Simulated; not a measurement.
Trial structure: [AuH2]−, start shape: bent 150.

```xyz
3

Au     0.0000     0.0000    -0.2770
H      1.5505     0.0000     0.1385
H     -1.5505     0.0000     0.1385
```
Charge -1, spin multiplicity 1.

Question: What does the optimisation end at, by CCSD(T)/def2-TZVPD with def2 ECPs, restricted, no frozen orbitals?

Answer: After 4 energy evaluations the energy has fallen by 9.52 kcal/mol and the intended bonds are there, in a shape that is linear. The end point (D∞h): minimum.

Final geometry:
```xyz
3

Au     0.0000     0.0000    -0.0004
H      1.6516     0.0000     0.0002
H     -1.6516     0.0000     0.0002
```

Frozen orbitals beyond the core potentials: 0. Spin–orbit coupling is left out, which matters for heavy atoms. Bonds are judged by distance (1.2 times the sum of covalent radii, 1.32 for bridging hydrogen, 1.5 where pieces are held stiffly; atoms across a flat four-ring of two O, N, S or halogen bridges, and doubly bridged s-block atoms, are not joined).
